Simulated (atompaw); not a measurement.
**PBE PAW (atompaw) dataset for Pr, scalar-relativistic all-electron reference.**

- Element: Pr (Z = 59)
- Generator: atompaw 4.2.0.5
- Type: PAW
- Functional: PBE
- Relativity: scalar-relativistic
- Frozen core: [Kr] 4d10
- Valence charge: 13
- Reference configuration: 4f3 5s2 5p6 5d0 6s1.5 6p0 (charge +0.5)
- Partial waves: 5s (bound): rc 2.80 bohr; 6s (bound): rc 3.00 bohr; 5p (bound): rc 2.75 bohr; 6p (bound, empty): rc 3.00 bohr; 5d (bound, empty): rc 3.00 bohr; 5d channel at 0.1 Ry: rc 3.00 bohr; 4f (bound): rc 1.30 bohr; 4f channel at 1.65 Ry: rc 1.30 bohr
- Local potential: troulliermartins scheme with l = 4 at 0 Ry, radius 1.95 bohr
- Core correction: smooth core density matched at 2.60 bohr
- Augmentation charge: sinc compensation charge, radius 2.75 bohr; PAW radius 3.00 bohr; waves and projectors: custom polynom2 7 10 vanderbiltortho

All-electron outer shells of the reference configuration (PBE, scalar-relativistic, ld1.x):

```tsv
shell	level (eV)	outermost node (bohr)	outermost maximum (bohr)
4p	-217.97	0.32	0.60
4d	-113.24	0.30	0.64
5s	-41.81	0.74	1.35
5p	-24.26	0.79	1.53
6s	-5.70	1.81	3.75
5d	-4.56	0.91	2.25
4f	-4.00	–	0.69
6p	-3.15	2.16	4.76
```

(1) Does the potential have ghost states?

(2) Is the overlap operator S = 1 + Σ q|β⟩⟨β| positive definite (Bessel basis up to 400 Ry)?

Answers

(1) Ghost state, extra bound levels that the all-electron valence spectrum of the same l lacks: s at -18.6 eV. A true bound ghost makes a file unfit for plane-wave use.

(2) Yes: its lowest eigenvalue is 0.62 (s channel).

Cost: the atompaw run behind this took 12 s on one thread (processor not recorded).
